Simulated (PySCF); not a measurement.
Isomers of C8H9ClOS, mass 188.006 u with the commonest isotopes. Level of theory: PBE0/pcSseg-1 in PySCF (dipole) on a GFN2-xTB geometry, gas phase. One conformer each, none proved a minimum here; rigid rotors.

Question: Order these by dipole moment, largest first.
A. `[CH3:1][CH:2]([CH3:3])[c:4]1[cH:5][cH:6][s:7][c:8]1[C:9](=[O:10])[Cl:11]` with C1–C2–C4–C5 91°, S7–C8–C9–O10 -179°
B. `[CH3:1][CH:2]([CH3:3])[c:4]1[cH:5][cH:6][c:7]([C:8](=[O:9])[Cl:10])[s:11]1` with C1–C2–C4–C5 63°, C6–C7–C8–O9 0°
C. `[CH3:1][CH:2]([CH3:3])[c:4]1[cH:5][s:6][c:7]([C:8](=[O:9])[Cl:10])[cH:11]1` with C1–C2–C4–C5 119°, S6–C7–C8–O9 0°
D. `[CH3:1][c:2]1[s:3][c:4]([C:5](=[O:6])[Cl:7])[c:8]([CH3:9])[c:10]1[CH3:11]` with S3–C4–C5–O6 179°

Answer: D (5.61 D), B (5.43 D), C (5.12 D), A (4.26 D).

Question: Order these by radius of gyration √(Σ m r²/M), largest first.
A. `[CH3:1][CH:2]([CH3:3])[c:4]1[cH:5][s:6][c:7]([C:8](=[O:9])[Cl:10])[cH:11]1` with C1–C2–C4–C5 119°, S6–C7–C8–O9 0°
B. `[CH3:1][c:2]1[s:3][c:4]([C:5](=[O:6])[Cl:7])[c:8]([CH3:9])[c:10]1[CH3:11]` with S3–C4–C5–O6 179°
C. `[CH3:1][CH:2]([CH3:3])[c:4]1[cH:5][cH:6][s:7][c:8]1[C:9](=[O:10])[Cl:11]` with C1–C2–C4–C5 91°, S7–C8–C9–O10 -179°
D. `[CH3:1][CH:2]([CH3:3])[c:4]1[cH:5][cH:6][c:7]([C:8](=[O:9])[Cl:10])[s:11]1` with C1–C2–C4–C5 63°, C6–C7–C8–O9 0°

Answer: D (2.677 Å), A (2.621 Å), B (2.478 Å), C (2.432 Å).

Question: Order these by rotational constant A, largest first.
A. `[CH3:1][CH:2]([CH3:3])[c:4]1[cH:5][cH:6][s:7][c:8]1[C:9](=[O:10])[Cl:11]` with C1–C2–C4–C5 91°, S7–C8–C9–O10 -179°
B. `[CH3:1][CH:2]([CH3:3])[c:4]1[cH:5][cH:6][c:7]([C:8](=[O:9])[Cl:10])[s:11]1` with C1–C2–C4–C5 63°, C6–C7–C8–O9 0°
C. `[CH3:1][c:2]1[s:3][c:4]([C:5](=[O:6])[Cl:7])[c:8]([CH3:9])[c:10]1[CH3:11]` with S3–C4–C5–O6 179°
D. `[CH3:1][CH:2]([CH3:3])[c:4]1[cH:5][s:6][c:7]([C:8](=[O:9])[Cl:10])[cH:11]1` with C1–C2–C4–C5 119°, S6–C7–C8–O9 0°

Answer: B (2050 MHz), C (1388 MHz), D (1270 MHz), A (1213 MHz).

```tsv
SMILES	point group	Ia (u·Å²)	Ib (u·Å²)	Ic (u·Å²)	κ	μa (D)	μb (D)	μc (D)
CC(C)c1csc(C(=O)Cl)c1	Cs	397.79	947.51	1237.07	-0.71	5.11	0.21	0.00
Cc1sc(C(=O)Cl)c(C)c1C	near Cs	364.09	794.69	1149.27	-0.59	5.59	0.42	0.04
CC(C)c1ccc(C(=O)Cl)s1	–	246.55	1155.15	1293.55	-0.94	5.43	0.04	0.00
CC(C)c1ccsc1C(=O)Cl	C1	416.74	738.53	1068.89	-0.43	3.02	2.99	0.18
```

Timing: 4 timed runs behind this (PBE0/pcSseg-1 NMR shielding; inputs of 20 atoms) took 53 to 87 s of wall time each, on one thread of various Arm Neoverse and Intel Xeon processors (where recorded). Some hosts were shared with other jobs.
